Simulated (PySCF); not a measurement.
Spin states and ions at one geometry of [Au(MeOH)2]+

PySCF 2.14.0, RKS PBE0, Au def2-SVP with ECP60, O def2-SVP, H def2-SVP, C def2-SVP; non-relativistic Hamiltonian with scalar-relativistic core potentials where named; density fitting; no spin-orbit coupling; singlets restricted, open shells unrestricted. The geometry is relaxed for charge +1, singlet, vacuum:

```xyz
13

Au    0.0136    0.0000    0.0000
O     0.0533   -0.1091    2.0529
H    -0.6793   -0.5910    2.4614
C     0.5310    0.9453    2.9143
H     0.7135    0.5217    3.9106
H     1.4767    1.3030    2.4932
H    -0.1982    1.7659    2.9657
O     0.0533    0.1091   -2.0529
H    -0.6793    0.5910   -2.4614
C     0.5310   -0.9453   -2.9143
H     0.7135   -0.5217   -3.9106
H     1.4767   -1.3030   -2.4932
H    -0.1982   -1.7659   -2.9657
```

Energies count from the relaxed state; an electron taken off or put on is at rest in vacuum. Charges and spins are Mulliken's.

| state | energy (eV) | spin squared | charge on Au1 (e) | spin on Au1 (e) | dipole about the centre of mass (D) |
| --- | --- | --- | --- | --- | --- |
| charge +1, singlet, vacuum | 0.00 | 0.00 | 0.39 | 0.00 | 0.92 |
| charge +1, triplet, vacuum | 4.26 | 2.00 | 0.44 | 1.65 | 0.76 |
| charge 0, doublet, vacuum | -3.91 | 0.75 | -0.29 | 0.71 | 0.16 |

Task: What does the state charge +2, doublet, vacuum give?

Result: energy (eV) 14.78, spin squared 0.75, charge on Au1 (e) 0.97, spin on Au1 (e) 0.67, dipole about the centre of mass (D) 0.90.

With an electron taken off (doublet) the charges change, summed by element, by Au +0.58 e, O +0.07 e, H +0.41 e, C -0.06 e. The vertical ionisation energy is 14.78 eV, against −ε(HOMO) = 12.46 eV of the relaxed state. The level lies 2.3 eV too high, as is usual for semilocal functionals and global hybrids, which keep a self-interaction error.

With an electron put on (doublet) the charges change, summed by element, by Au -0.68 e, O +0.12 e, H -0.47 e, C +0.04 e. The vertical electron affinity is 3.91 eV, against −ε(LUMO) = 5.75 eV of the relaxed state.

Open shells may have lower solutions than those found.

Timing: 5 timed runs behind this (inputs of 13 atoms) took 4.9 s to 2.5 min of wall time each (median 6.6 s), on 2 threads of Arm Neoverse V2. The hosts were shared, so the times are rough.
